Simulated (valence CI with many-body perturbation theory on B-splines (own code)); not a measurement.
Which ion has this spectrum?

A relativistic CI+MBPT calculation for an atom or ion with 15 electrons gives these levels (eV):

```tsv
J	Parity	E	g
3/2	odd	0.0	1.31
3/2	even	363.1	0.77
5/2	even	791.2	1.17
3/2	odd	2053.9	1.44
5/2	odd	2069.6	1.17
1/2	odd	2095.0	0.62
5/2	even	2368.4	1.41
3/2	even	2398.3	1.07
5/2	even	2409.3	0.96
1/2	even	2411.0	1.05
1/2	even	2419.1	1.08
3/2	even	2421.3	0.95
7/2	even	2426.3	0.98
5/2	even	2480.5	1.12
```

The energies are calculated, and their last digits are not significant.

(1) Which is it?
A. Bh92+
B. Hs93+
C. Rf89+
D. Db90+

Answers

(1) D. Db90+, ground level (3s^2 3p1/2^2 3p3/2) J=3/2.

Cost: the calculation behind this took 2.6 min (wall time) on one thread of Intel Xeon Platinum 8488C (Sapphire Rapids). The host was shared with other jobs, which can slow a run.
